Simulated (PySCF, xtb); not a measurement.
Ga2(mu-H)2(F)4 (F₄Ga₂H₂), SMILES [GaH]([F])[F].[F][GaH][F] (of the two monomers; the molecule is their bridged dimer), neutral, multiplicity 1.

GFN2-xTB (xtb) at its own geometry gives an orbital gap of 6.62 eV and a dipole moment of 0.00 D.

Geometry optimised at TPSSh-D3(BJ)/def2-SVP. The isomer is the one that the SMILES or the coordinates give; other isomers of the formula were not compared.

### Question
What does PySCF with PBE0/def2-TZVP give? (An estimate is asked for; the answer gives what the named calculation found.)

### Answer
gap 9.52 eV (levels -10.30 and -0.78 eV), dipole 0.00 D.
